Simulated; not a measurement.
Results of a calculation; reference values are marked as such.
Species: the fermium ion Fm62+. Configuration: [Kr] 4d2. Code: a radial shooting solver on a logarithmic mesh with Libxc functionals. Model: scalar-relativistic Kohn-Sham, LB94 model potential, spin-polarised, spherical densities, finite nucleus; open shells are filled with parallel spins first (spin-orbit coupling, left out, can overturn this in heavy ions); Fermi nuclear charge, rms radius 5.89 fm (estimated from 0.836 A^(1/3) + 0.57 fm).

Normalised radial functions P(r) = r R(r), r in bohr:

r           3d up  4s down
0.0005009  0.0000   0.2804
0.0006368  0.0001   0.3258
0.000803   0.0001   0.3745
0.001021   0.0002   0.4295
0.001287   0.0003   0.4862
0.001637   0.0006   0.5465
0.002081   0.0011   0.6052
0.002624   0.0020   0.6555
0.003336   0.0037   0.6934
0.00424    0.0070   0.7064
0.005348   0.0127   0.6826
0.006798   0.0235   0.6045
0.008573   0.0423   0.4622
0.0109     0.0767   0.2346
0.01385    0.1370  -0.0733
0.01747    0.2351  -0.4227
0.02221    0.4001  -0.7751
0.02824    0.6569  -1.0108
0.03561    1.0155  -0.9977
0.04527    1.5054  -0.6236
0.05709    2.0553   0.0808
0.07258    2.5951   0.9397
0.09226    2.9309   1.4711
0.1164     2.8927   1.2121
0.1479     2.4113   0.0418
0.1865     1.6494  -1.4233
0.2371     0.8560  -2.3305
0.3015     0.3185  -2.1056
0.3802     0.0822  -1.2217
0.4833     0.0120  -0.4262
0.6144     0.0009  -0.0828
0.7748     0.0000  -0.0086

3d up: eigenvalue -8169.6 eV, 0 radial nodes, <r> = 0.122 bohr, 90 % of the charge inside 0.187 bohr. 4s down: eigenvalue -5086.3 eV, 3 radial nodes at r = 0.0131, 0.0558, 0.149 bohr, <r> = 0.258 bohr, 90 % of the charge inside 0.365 bohr.

The calculation behind this took 0.18 s of wall time on one thread (processor not recorded).
